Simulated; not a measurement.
Cost and result for the atomization energy of `[CH3][Ge]([OH])([OH])[SiH3]` (13 atoms, 12 bonds).

```xyz
13

C    -0.588   -1.814    0.154
Ge    0.300   -0.131   -0.221
O     1.964   -0.407    0.374
O     0.381    0.184   -1.980
Si   -0.635    1.881    0.666
H    -0.641   -1.979    1.231
H    -1.597   -1.813   -0.258
H    -0.016   -2.629   -0.294
H     2.541    0.344    0.214
H     0.769   -0.548   -2.465
H     0.299    3.011    0.419
H    -1.944    2.171    0.028
H    -0.833    1.729    2.132
```

The species carries charge 0 and has multiplicity 1. Correlated methods include outer-core shells of Ge, which these sets cover unevenly. Scalar relativity is left out up to krypton. All single points use the PBE0-D4/def2-TZVP geometry. It is one conformer, not always the lowest. Program: an electronic-structure code. All runs use 2 threads of an AMD EPYC 7R13 on a shared host and a share of an NVIDIA H100 80 GB. Times are those of one run each, without the atoms' runs, and a repeat can differ threefold. Electronic energies, without spin–orbit coupling; frozen cores. CCSD(T)/CBS adds CCSD(T) − MP2 in def2-TZVPP to the MP2 limit, and its time is that of the two runs behind it. T1 = 0.012. With those shells the extrapolation isn't a true limit. B3LYP takes the VWN-RPA correlation (the form of Gaussian; ORCA's B3LYP/G).

CCSD(T)/CBS is a level of theory with its own doubt, some kJ/mol a heavy atom from the limit and from the frozen cores, so smaller differences don't rank the functionals.

| level | functions | wall time |
| --- | --- | --- |
| r2SCAN-D4/def2-TZVPP (with forces) | 295 | 2.4 s |
| ωB97X-V/def2-TZVPP | 295 | 2.7 s |
| PBE0-D4/def2-TZVPP | 295 | 2.8 s |
| B3LYP-D4/def2-TZVPP (with forces) | 295 | 3.1 s |
| B2PLYP/def2-TZVPP | 295 | 3.3 s |
| ωB97M-V/def2-TZVPP (with forces) | 295 | 3.6 s |
| CCSD(T)/def2-TZVPP | 295 | 5.5 s |
| MP2/def2-QZVPP | 570 | 5.5 s |
| PBE-D4/def2-TZVPP (with forces) | 295 | 7 s |
| CCSD(T)/CBS(def2) | – | 11 s |

Question: What atomization energy does each give, and how far from CCSD(T)/CBS? (Estimate.)

Answer: The calculation gave: 
| level | atomization (kcal/mol) | difference from CCSD(T)/CBS | per bond |
| --- | --- | --- | --- |
| r2SCAN-D4/def2-TZVPP (with forces) | 1065.9 | -5.0 | -0.4 |
| ωB97X-V/def2-TZVPP | 1069.5 | -1.4 | -0.1 |
| PBE0-D4/def2-TZVPP | 1054.3 | -16.6 | -1.4 |
| B3LYP-D4/def2-TZVPP (with forces) | 1059.6 | -11.3 | -0.9 |
| B2PLYP/def2-TZVPP | 1051.2 | -19.7 | -1.6 |
| ωB97M-V/def2-TZVPP (with forces) | 1063.5 | -7.4 | -0.6 |
| CCSD(T)/def2-TZVPP | 1044.5 | -26.4 | -2.2 |
| MP2/def2-QZVPP | 1071.1 | 0.2 | 0.0 |
| PBE-D4/def2-TZVPP (with forces) | 1071.3 | 0.4 | 0.0 |
| CCSD(T)/CBS(def2) | 1070.9 | 0.0 | 0.0 |

From PBE to PBE0 (25 % exact exchange), in def2-TZVPP and without D4, the atomization energy moves by −16.1 kcal/mol: exact exchange takes away binding that semilocal exchange gives to molecules. The D4 term adds +10.5 kcal/mol with B3LYP and +5.6 kcal/mol with PBE0; it sums over pairs of atoms, weighted by their polarisabilities, and B3LYP, whose exchange is more repulsive, gets the larger term. In def2-TZVPP, CCSD(T) changes the Hartree–Fock value by +278.0 kcal/mol (the triples alone add +14.6 kcal/mol) and MP2 changes it by +289.1 kcal/mol; breaking electron pairs costs correlation energy, which Hartree–Fock lacks.

For some Ge, Se and Sn compounds the MP2-based and the directly extrapolated limit differ by 10 to 25 kJ/mol.
